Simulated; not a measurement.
Dy4+, 62 electrons, occupied as [Xe] 4f6 6s2 (not the ground configuration).

Method: scalar-relativistic Kohn-Sham, LDA (Slater exchange, Perdew-Wang correlation), spin-polarised, spherical densities, finite nucleus; open shells are filled with parallel spins first (spin-orbit coupling, left out, can overturn this in heavy ions); Fermi nuclear charge, rms radius 5.2218 fm; computed with a radial shooting solver on a logarithmic mesh with Libxc functionals.

Energy parts (Ry):
total: -24285.9398
kinetic: 26192.8492
electron-nucleus: -59089.4700
Hartree: 9114.5730
exchange-correlation: -503.8920

Orbitals (lengths in bohr, moments of r in powers of bohr; <r^-3> diverges for s and p1/2; r(max) is where P^2 peaks):
orbital  occ.  eigenvalue (Ry)   r(max)  <r^-3>      <r^4>
1s down     1        -3945.454  0.01339       -  9.941e-07
1s up       1        -3945.453  0.01339       -  9.941e-07
2s up       1        -662.2178  0.07611       -  0.0001564
2s down     1        -662.2080  0.07611       -  0.0001564
2p up       3        -588.5701  0.06170   12790  0.0001177
2p down     3        -588.5630  0.06170   12790  0.0001177
3s up       1        -152.4754   0.2158       -   0.005995
3s down     1        -152.2484   0.2157       -   0.005974
3p up       3        -129.8600   0.2120    2715   0.006299
3p down     3        -129.6347   0.2118    2721   0.006273
3d up       5        -100.6503   0.1730   363.5   0.004984
3d down     5        -100.4743   0.1729   364.4   0.004953
4s up       1        -35.15391   0.4929       -     0.1416
4s down     1        -34.69621   0.4928       -     0.1422
4p up       3        -27.63371   0.5140   627.3     0.1833
4p down     3        -27.18580   0.5140   625.1     0.1845
4d up       5        -17.37366   0.5301   71.72     0.2703
4d down     5        -16.93983   0.5302   71.25     0.2749
5s up       1         -8.24063    1.099       -      3.599
5s down     1         -8.05357    1.107       -      3.761
5p up       3         -6.16204    1.216   112.1      5.926
4f up       6         -6.05342   0.5133   11.63     0.7345
5p down     3         -6.01942    1.229   107.6      6.248
4f down     0         -5.64719   0.5156   11.38     0.8221
6s up       1         -2.83044    2.437       -      74.98
6s down     1         -2.79982    2.462       -      77.68

The highest occupied level is 6s down at -38.094 eV. The configuration is held as typed, so some empty levels lie below it. The spin density at the nucleus is 1.08 e/bohr^3 (1s 0.02, 2s -1.91, 3s -18.48, 4s 4.97, 5s 14.73, 6s 1.76). Spin moment in Bohr magnetons: 6. The electron density at the nucleus is 7.748e+05 e/bohr^3 (large components only).

Run time: the run behind this took 0.22 s of wall time on one thread (processor not recorded).
